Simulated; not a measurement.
Results of a calculation; reference values are marked as such.
Exchange energies: the exact (Fock) value of the Kohn-Sham orbitals and density-functional approximations, in hartree. Species: Sn2+ [Kr] 4d10 5s2; Au [Xe] 4f14 5d10 6s1; Kr3+ [Ar] 3d10 4s2 4p3; V5+ [Ar]; Cd [Kr] 4d10 5s2. Level of theory: non-relativistic Kohn-Sham, PBE, spin-polarised, spherical densities, point nucleus (a radial shooting solver on a logarithmic mesh with Libxc functionals). Every spin shell is full or empty, so the densities are truly spherical. Functionals are evaluated on that one density, not self-consistently.

functional,Sn2+,Au,Kr3+,V5+,Cd
exact,-158.260,-338.083,-92.7511,-42.0315,-148.776
LDA,-150.58,-325.30,-87.610,-38.996,-141.50
PBE,-157.60,-337.06,-92.388,-41.800,-148.20
RPBE,-157.91,-337.46,-92.634,-41.993,-148.49
PW86,-157.98,-336.92,-92.804,-42.163,-148.59
WC,-156.91,-336.10,-91.865,-41.435,-147.53
SOGGA,-154.67,-332.09,-90.407,-40.661,-145.40
B86b,-158.27,-338.22,-92.831,-42.046,-148.84
EV93,-157.83,-336.49,-92.793,-42.338,-148.43
APBE,-158.77,-339.06,-93.167,-42.238,-149.31
TPSS,-157.82,-336.78,-92.673,-42.082,-148.43
SCAN,-158.54,-338.37,-92.993,-42.156,-149.08

Run times: 5 timed runs behind this took 0.14 to 0.35 s of wall time each (median 0.24 s), on one thread (processor not recorded).
